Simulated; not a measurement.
All-electron atom: Pa2+ in [Rn] 5f2 6d0.5 7p0.5 (fractional occupations, a model configuration). Method: scalar-relativistic Kohn-Sham, BLYP, spin-polarised, spherical densities, point nucleus; open shells are filled with parallel spins first (spin-orbit coupling, left out, can overturn this in heavy ions); computed with a radial shooting solver on a logarithmic mesh with Libxc functionals.

Unscreened Slater integrals over Kohn-Sham orbitals (eV). They are taken over the spin-up orbitals.

F0(7p,7p): 5.4985
F2(7p,7p): 3.0528
F0(7p,6d): 6.4131
F2(7p,6d): 2.6622
G1(7p,6d): 1.5717
G3(7p,6d): 1.2266
F0(7p,5f): 6.9620
F2(7p,5f): 1.5692
G2(7p,5f): 0.45411
G4(7p,5f): 0.40992
F0(7p,6p): 6.8246
F2(7p,6p): 1.8751
G0(7p,6p): 0.34397
G2(7p,6p): 0.48571
F0(6d,6d): 8.8845
F2(6d,6d): 4.7530
F4(6d,6d): 3.1791
F0(6d,5f): 10.672
F2(6d,5f): 3.9328
F4(6d,5f): 2.2110
G1(6d,5f): 2.7594
G3(6d,5f): 1.9838
G5(6d,5f): 1.4720
F0(6d,6p): 10.338
F2(6d,6p): 4.8842
G1(6d,6p): 5.2158
G3(6d,6p): 3.2846
F0(5f,5f): 16.350
F2(5f,5f): 7.9747
F4(5f,5f): 5.1339
F6(5f,5f): 3.7403
F0(5f,6p): 14.341
F2(5f,6p): 6.7552
G2(5f,6p): 5.0536
G4(5f,6p): 3.6364
F0(6p,6p): 13.303
F2(6p,6p): 7.2855

Derived for the open shells (J is the average intra-shell exchange parameter used in DFT+U). 5f: F4/F2 = 0.644, F6/F2 = 0.469, J = (286 F2 + 195 F4 + 250 F6)/6435 = 0.6553 eV. 6d: Racah B = F2/49 - 5 F4/441 = 0.06096 eV, C = 35 F4/441 = 0.2523 eV, C/B = 4.14, F4/F2 = 0.669, J = (F2 + F4)/14 = 0.5666 eV. 7p: J = F2/5 = 0.6106 eV.

Time and hardware: the run behind this took 0.42 s on one thread (processor not recorded).
